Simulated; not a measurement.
B(F)(OH)2(NH3) (BFH5NO2), SMILES N.OB(O)F (of its parts, which are bonded in the computed structure), neutral, multiplicity 1.

The structure is a stationary point at B3LYP-D3(BJ)/def2-SVP. The structure was generated by enumeration; whether it is a known compound was not checked. Other conformers were not sampled.

Two levels are set side by side: PBE/def2-SVPD and CAM-B3LYP/def2-SVPD. Energy differences of separate SCF runs at the same geometry; the states with an electron removed or added have multiplicity 2 and 2. Differences are taken from unrounded values.

```tsv
quantity	CAM-B3LYP
vertical ionisation energy (eV)	10.88
vertical singlet–triplet gap (eV)	7.38
```

Q: What does PBE give, and how far is it from CAM-B3LYP? (The exact figures need the calculation; the answer reports its results.)

A: 
```tsv
quantity	PBE	PBE minus CAM-B3LYP
vertical ionisation energy (eV)	10.06	-0.82
vertical singlet–triplet gap (eV)	6.30	-1.08
```
